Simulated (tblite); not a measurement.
Species: C₅H₉OSe (doublet state).
SMILES with atom numbers: `[CH3:1][CH2:2][O:3][CH:4][C:5]([CH3:6])=[Se:7]` (hydrogens: H8, H9, H10 on C1; H11, H12 on C2; H13 on C4; H14, H15, H16 on C6)
Bond orders are those of one Lewis drawing.

Computed with GFN2-xTB (tblite), gas phase: L-BFGS steps from a force-field or distance-geometry start until the largest atomic force falls under 0.01 eV/Å.

At the end of the run (lengths in Å): C4–C5 1.353, C5=Se7 1.866, C2–O3 1.416, C1–H9 1.087, C1–C2 1.525, C1–H10 1.086, C6–H16 1.087, C2–O3–C4 116.8°, C1–C2–O3 111.8°, O3–C4–C5 122.6°, C4–C5–C6 122.8°, C1–C2–O3–C4 78°, C2–O3–C4–C5 -173°, O3–C4–C5–C6 1°, H13–C4–O3–C2 8°, H11–C2–O3–C4 -162°.

**Question.** These geometries were met on the way; a selection of coordinates is given. Order them by energy above the end point, lowest first.
A. C4–C5 1.350, C5=Se7 1.873, C2–O3 1.423, C1–H9 1.086, C1–C2 1.532, C1–H10 1.084, C6–H16 1.084, C2–O3–C4 118.4°, C1–C2–O3 105.7°, O3–C4–C5 118.6°, C4–C5–C6 118.5°, C1–C2–O3–C4 169°, C2–O3–C4–C5 129°, O3–C4–C5–C6 -11°, H13–C4–O3–C2 -58°, H11–C2–O3–C4 -72°
B. C4–C5 1.385, C5=Se7 1.841, C2–O3 1.452, C1–H9 1.104, C1–C2 1.533, C1–H10 1.101, C6–H16 1.101, C2–O3–C4 111.5°, C1–C2–O3 111.9°, O3–C4–C5 123.2°, C4–C5–C6 119.5°, C1–C2–O3–C4 -173°, C2–O3–C4–C5 66°, O3–C4–C5–C6 41°, H13–C4–O3–C2 -109°, H11–C2–O3–C4 -50°
C. C4–C5 1.343, C5=Se7 1.890, C2–O3 1.427, C1–H9 1.082, C1–C2 1.520, C1–H10 1.080, C6–H16 1.089, C2–O3–C4 107.0°, C1–C2–O3 110.0°, O3–C4–C5 123.1°, C4–C5–C6 125.0°, C1–C2–O3–C4 -176°, C2–O3–C4–C5 85°, O3–C4–C5–C6 13°, H13–C4–O3–C2 -83°, H11–C2–O3–C4 -56°
D. C4–C5 1.450, C5=Se7 1.776, C2–O3 1.430, C1–H9 1.121, C1–C2 1.492, C1–H10 1.114, C6–H16 1.114, C2–O3–C4 105.8°, C1–C2–O3 112.6°, O3–C4–C5 117.4°, C4–C5–C6 126.0°, C1–C2–O3–C4 180°, C2–O3–C4–C5 79°, O3–C4–C5–C6 33°, H13–C4–O3–C2 -136°, H11–C2–O3–C4 -54°
E. C4–C5 1.354, C5=Se7 1.869, C2–O3 1.412, C1–H9 1.082, C1–C2 1.528, C1–H10 1.088, C6–H16 1.089, C2–O3–C4 122.9°, C1–C2–O3 106.7°, O3–C4–C5 118.1°, C4–C5–C6 121.0°, C1–C2–O3–C4 136°, C2–O3–C4–C5 170°, O3–C4–C5–C6 0°, H13–C4–O3–C2 -5°, H11–C2–O3–C4 -105°

**Answer.** E (0.199 eV), A (0.398 eV), C (0.648 eV), B (1.051 eV), D (1.727 eV).

| step | E above end (eV) | rms distance from the end, all atoms (Å) | largest force (eV/Å) | rms shift of all bonds from the end (Å) |
| --- | --- | --- | --- | --- |
| 52 | 0.199 | 0.658 | 0.498 | 0.005 |
| 43 | 0.398 | 0.811 | 0.361 | 0.006 |
| 19 | 0.648 | 1.064 | 0.507 | 0.010 |
| 7 | 1.051 | 1.168 | 0.703 | 0.018 |
| 0 | 1.727 | 1.185 | 2.718 | 0.040 |

Rows stand in the order of the answer.

Time and hardware: the GFN2-xTB geometry optimisation behind this (16 atoms in its input) took 2 s (wall time) on one thread of Arm Neoverse N1, with a peak memory of 0.18 GiB. The host was shared with other jobs, which can slow a run.
